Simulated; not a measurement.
The praseodymium ion Pr4+, configuration [Kr] 4d10 4f1 5s1.5 5p6 5f0.5 (fractional occupations, a model configuration). All-electron calculation, Dirac Kohn-Sham, PBE, spin-unpolarised, spherical densities, finite nucleus; open shells fill j = l - 1/2 first; Fermi nuclear charge, rms radius 4.8919 fm. Program: a radial shooting solver on a logarithmic mesh with Libxc functionals.

Spin-orbit splittings of the eigenvalues, e(l+1/2) - e(l-1/2), with zeta = 2 splitting/(2l+1) and mean radii in bohr:

shell  occ.  splitting (eV)  zeta (eV)  <r> j=l-1/2  <r> j=l+1/2
2p        6           482.1      321.4      0.08606      0.09237
3p        6           95.49      63.66       0.2617       0.2740
3d       10           20.57      8.226       0.2453       0.2491
4p        6           20.88      13.92       0.6362       0.6632
4d       10           3.724      1.490       0.7105       0.7199
4f        1          0.4588     0.1311       0.9170       0.9234
5p        6           3.597      2.398        1.549        1.612
5d        0          0.4684     0.1873        2.030        2.053
5f      0.5         0.03723    0.01064        3.517        3.527
6p        0          0.8367     0.5578        3.371        3.476
6f        0         0.01868   0.005338        6.412        6.424

Cost: the run behind this took 0.22 s of wall time on one thread (processor not recorded).
